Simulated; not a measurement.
Reactions of CH6Sn (`[CH3][SnH3]`).

Computed with an electronic-structure code on PBE0-D4/def2-TZVP structures; ΔE is electronic, products minus reactants. CCSD(T)/CBS adds triple-zeta CCSD(T) − MP2 to the extrapolated MP2 energy (def2 sets, frozen cores). This one scheme is used for every species. DFT in def2-TZVPP. B3LYP here is the variant with VWN-RPA as its local correlation; programs differ in this. def2 core potentials past Kr. For Sn outer-core shells are correlated without core-valence functions, which leaves a few kJ/mol of doubt a bond. One conformer a species, not always the lowest.

| reaction | B3LYP-D4 (kJ/mol) | r2SCAN-D4 (kJ/mol) | MP2/CBS(def2) (kJ/mol) | CCSD(T)/CBS(def2) (kJ/mol) |
| --- | --- | --- | --- | --- |
| `[CH3][SnH3]` + `NCSS` → `CNCSS` + `[SnH4]` | 46 | 48 | 61 | 56 |
| `[CH3][SnH3]` + `OBO` → `OB[O][SnH3]` + CH₄ | -57 | -56 | -53 | -54 |
| `[CH3][SnH3]` + `B[C](=C)[AlH][CH3]` → `[CH3][AlH][SnH3]` + `BC(=C)C` | -26 | -29 | -18 | -23 |
| `[CH3][SnH3]` + `O[SiH2][SiH3]` → `O[SiH2][SiH2][SnH3]` + CH₄ | -64 | -67 | -62 | -61 |
| `[CH3][SnH3]` + `CCO` → `C[CH](O)[SnH3]` + CH₄ | 10 | 11 | 11 | 12 |
| `[CH3][SnH3]` + `COCOC=O` → `[CH3][SnH2][CH]=O` + `COCO` | 60 | 69 | 53 | 53 |
| `[CH3][SnH3]` + `CCCCCCCS` → `SC[CH2][SnH3]` + `CCCCCC` | 11 | 13 | 10 | 11 |
| `[CH3][SnH3]` + `N[SiH3]` → `[SiH3][NH][SnH3]` + CH₄ | -29 | -27 | -29 | -29 |
| `[CH3][SnH3]` + `NBCF` → `[CH3][SnH2][CH2]F` + `BN` | 43 | 46 | 35 | 38 |
| `[CH3][SnH3]` + `CB(O)O` → `COB(C)O` + `[SnH4]` | 60 | 64 | 84 | 74 |

Largest T1 diagnostic: 0.015, for `[CH3][SnH2][CH]=O`.

Wall-clock times of runs on species here (5 to 24 atoms): PBE0-D4/def2-TZVPP single point (27 runs), 0.25 to 8.5 s each on 2 to 4 threads, plus one NVIDIA H100 GPU for 2 of the runs; PBE0-D4/def2-TZVP vibrational analysis (17 runs), 1.7 s to 3.3 min each on 2 to 4 threads. They ran on various AMD EPYC, Arm Neoverse and Intel Xeon processors (where recorded). Some hosts and some GPUs were shared with other jobs. The program was a development build.
